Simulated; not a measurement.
The structure below was handed to an optimiser as a first guess. [Ge3H7]+, multiplicity 3.

```xyz
10

Ge     2.3795     0.2658     0.1919
Ge     0.0240    -0.2889    -0.3670
Ge    -2.3874    -0.0424     0.2026
H      3.0965    -0.9534     0.4612
H      2.3979     1.2501     1.3581
H      2.9010     0.9938    -1.0235
H      0.0782    -1.2551    -1.6586
H     -3.0142    -1.3866     0.1164
H     -2.9612     0.8818    -0.8627
H     -2.5144     0.5350     1.5817
```
Charge +1, spin multiplicity 3.

### Question
Does this structure survive relaxation with PBE0/def2-TZVP, unrestricted, and what comes out?

### Answer
After 34 energy evaluations the energy has fallen by 29.3 kcal/mol and the intended bonds are there. The end point (C1): minimum.

Final geometry:
```xyz
10

Ge     1.7403     0.5913     0.1715
Ge     0.0108    -0.4599    -1.4521
Ge    -1.8080    -0.0995     0.3556
H      1.9314    -0.4692     1.2533
H      1.1195     1.9069     0.6267
H      2.8629     0.7086    -0.8641
H      0.3034    -1.9527    -1.7392
H     -2.8396    -1.0129    -0.3153
H     -2.0845     1.3976     0.2872
H     -1.2363    -0.6103     1.6763
```

At this level the state lies 36.6 kcal/mol above the end found at multiplicity 1. At the end point <S²> = 2.01. Bonds are judged by distance (1.2 times the sum of covalent radii, 1.32 for bridging hydrogen, 1.5 where pieces are held stiffly; atoms across a flat four-ring of two O, N, S or halogen bridges, and doubly bridged s-block atoms, are not joined).
